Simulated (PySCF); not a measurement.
An unknown is described by computed data only.

Elements present: C, H, O and Si. Monoisotopic mass: 130.0814 u.

- Dipole: 0.09 D [wB97X-D/def2-SVPD]
- UV, strongest line: among the 10 lowest singlet transitions: S2 at 6.89 eV (180 nm, f = 0.244) [TDDFT wB97X-D/def2-SVPD]
- Rotational structure: rotational constants A, B, C: 2.959, 1.025, 0.923 GHz [PBE0-D3(BJ)/def2-SVP]
- UV, first state: lowest singlet excitation: 6.39 eV (194 nm, f = 0.011) [TDDFT wB97X-D/def2-SVPD]
- NMR, other nuclei: isotropic shieldings of nuclei other than C and H, by class: 260 (1 O), 435 (1 Si) ppm [GIAO HF/pcSseg-1]
- 13C NMR: chemical shifts (computed TMS as zero) by class: 177.5 (1 C), 87.8 (1 C), 31.0 (1 C), 27.2 (3 C) ppm [GIAO HF/pcSseg-1]
- Triplet: lowest triplet excitation (Tamm–Dancoff): 4.48 eV [TDA wB97X-D/def2-SVPD]

Gas-phase values; electronic properties from PySCF, density fitting. Levels stand in brackets. The structure is a single PBE0-D3(BJ)/def2-SVP conformer in the gas phase; no vibrational or solvent corrections. NMR values are class means; diastereotopic atoms form classes of their own.

Question: Which formula fits the mass and the elements?

Answer: C6H14OSi (calculated 130.0814). No other formula that holds each of these elements comes within 0.0003 u with a fitting electron parity and a possible valence count.

Question: What is the compound? Reason from the data.

Answer: Numbering: `[CH2:1]=[C:2]([O:3][SiH3:4])[C:5]([CH3:6])([CH3:7])[CH3:8]`. Its formula, C6H14OSi, gives 1 degree of unsaturation: 0 rings and 1 π bond in the structure found. 6 carbons fall into 4 classes; from least to most shielded: vinylic carbon bearing oxygen [C2] (177.5 ppm), terminal =CH2 carbon [C1] (87.8 ppm), allylic carbon [C5] (31.0 ppm), methyl carbon [C6/C7/C8] (27.2 ppm, 3 C). The other shieldings belong to: 260 ppm, silyl ether oxygen [O3]; 435 ppm, oxygen-bound silicon [Si4]. The optimised geometry has point group Cs and is an asymmetric top. Structure: `C=C(O[SiH3])C(C)(C)C`. Computed isomers that give other values at the same levels: `CO[C@@H]1CC[C@@H](C)[SiH2]1` (rotational constant A: 3.705 GHz; this holds for the one conformer computed); `CC(C)OC1C[SiH2]C1` (rotational constant A: 4.243 GHz; this holds for the one conformer computed); `CC[C@H]1C[SiH2]CCO1` (rotational constant A: 3.197 GHz; this holds for the one conformer computed). The assignments are read from this structure; whether some other isomer fits the data as well wasn't checked.

Conformer computed: `[CH2:1]=[C:2]([O:3][SiH3:4])[C:5]([CH3:6])([CH3:7])[CH3:8]`: C1–C2–O3–Si4 -1°, C1–C2–C5–C6 -121°.

Wall times with 22 atoms in the input: HF/pcSseg-1 NMR shielding, 35 s; PBE0-D3(BJ)/def2-SVP geometry optimisation (4 runs), 88 s to 5.3 min each; TDDFT wB97X-D/def2-SVPD, 5.6 min. They ran on one thread of Arm Neoverse N1 (where recorded). Each time covers all that its run computed. Some hosts were shared, so the times are rough.
